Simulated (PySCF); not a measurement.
bromotrifluoromethane cation (CBrF3), SMILES FC(F)(F)Br (connectivity only; charge and spin as stated), charge +1, multiplicity 2. Atoms are numbered in the order given.

```xyz
5

F      1.4036    -1.2464     0.0000
C      1.1222     0.0010     0.0000
F      1.3555     0.6344     1.0892
F      1.3555     0.6344    -1.0892
Br    -1.2504    -0.0059     0.0000
```
Charge +1, spin multiplicity 2.

Geometry: PBE-D3(BJ)/def2-SVP. The geometry has at least one imaginary mode, so it is a saddle point at that level. The multiplicity is an assumed one; other spin states were not compared.

Method: PBE-D3(BJ)/def2-SVP run with PySCF.

Frequencies are harmonic and unscaled.

Computed harmonic wavenumbers and intensities:
```csv
mode,ν (cm⁻¹),IR (km/mol),moving atoms (share of kinetic energy)
1,153i,4.2,F 87 %
2,130,46.7,"Br 45 %, F 38 %, C 17 %"
3,213,0.7,F 89 %
4,543,5.2,"F 91 %, C 9 %"
5,545,6.4,"F 91 %, C 9 %"
6,668,453.2,"C 65 %, F 35 %"
7,954,205.4,"F 90 %, C 10 %"
8,1389,339.0,"C 71 %, F 29 %"
9,1459,323.3,"C 74 %, F 26 %"
```
